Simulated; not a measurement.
Reactions of `CC#[C][GeH2][OH]`.

Calculated with an electronic-structure code (gas phase, PBE0-D4/def2-TZVP geometries, no zero-point term in ΔE). CBS: MP2 limit from def2 TZ/QZ plus the TZ coupled-cluster correction, frozen cores. This one scheme is used for every species. Functionals use def2-TZVPP. def2 core potentials past Kr. For Ge, I outer-core shells are correlated without core-valence functions, which leaves a few kJ/mol of doubt a bond. Scalar relativity is left out up to krypton. Each species was taken in one conformer, which may not be the lowest.

```csv
reaction,HF/CBS(def2) (eV),ωB97X-V (eV),B2PLYP (eV),r2SCAN-D4 (eV),CCSD(T)/CBS(def2) (eV)
`CC#[C][GeH2][OH]` + `C=C(N)I` → `C=C(I)NC` + `C#[C][GeH2][OH]`,0.58,0.54,0.56,0.60,0.51
`CC#[C][GeH2][OH]` + `CCCCO` → `[OH][GeH2][OH]` + `CC#CCCCC`,-0.78,-0.81,-0.82,-0.83,-0.82
`CC#[C][GeH2][OH]` + `C[SiH](O)CF` → `C[SiH](O)[GeH2][OH]` + `CC#CCF`,0.43,0.32,0.34,0.29,0.37
`CC#[C][GeH2][OH]` + `C#C` → `C#CC#CC` + `[OH][GeH3]`,0.29,0.20,0.09,-0.04,0.24
`CC#[C][GeH2][OH]` + `O[SiH3]` → `O[SiH2]C#[C][GeH2][OH]` + CH₄,-0.63,-0.63,-0.68,-0.69,-0.71
`CC#[C][GeH2][OH]` → `[GeH2]` + `CC#CO`,3.10,3.28,3.23,3.36,3.36
`CC#[C][GeH2][OH]` + `CC(C)OB(N)F` → `CC#[C][GeH2][NH2]` + `CC(C)OB(O)F`,0.00,0.00,0.00,0.00,-0.03
`CC#[C][GeH2][OH]` + `O[SiH2]O[SiH](O)O` → `CC#[C][GeH3]` + `O[SiH2]O[Si](O)(O)O`,-1.02,-0.97,-0.96,-1.02,-0.99
`CC#[C][GeH2][OH]` + `BN=C` → `[BH2][GeH2][OH]` + `C=NC#CC`,2.08,2.07,2.14,2.10,2.12
`CC#[C][GeH2][OH]` + `C#CC=S` → `C#[C][GeH2][OH]` + `CC#CC=S`,0.02,0.02,0.01,0.00,0.02
```

Largest T1 diagnostic: 0.016, for `C#CC=S`.

Wall-clock times of runs on species here (3 to 19 atoms): PBE0-D4/def2-TZVPP single point (29 runs), 0.25 to 16 s each on 2 to 4 threads, plus one NVIDIA H100 GPU for 7 of the runs; PBE0-D4/def2-TZVP vibrational analysis (19 runs), 1.7 s to 6.1 min each on 2 to 4 threads, plus one NVIDIA H100 GPU for one of the runs. They ran on various AMD EPYC, Arm Neoverse and Intel Xeon processors (where recorded). Some hosts and some GPUs were shared with other jobs. The program was a development build.
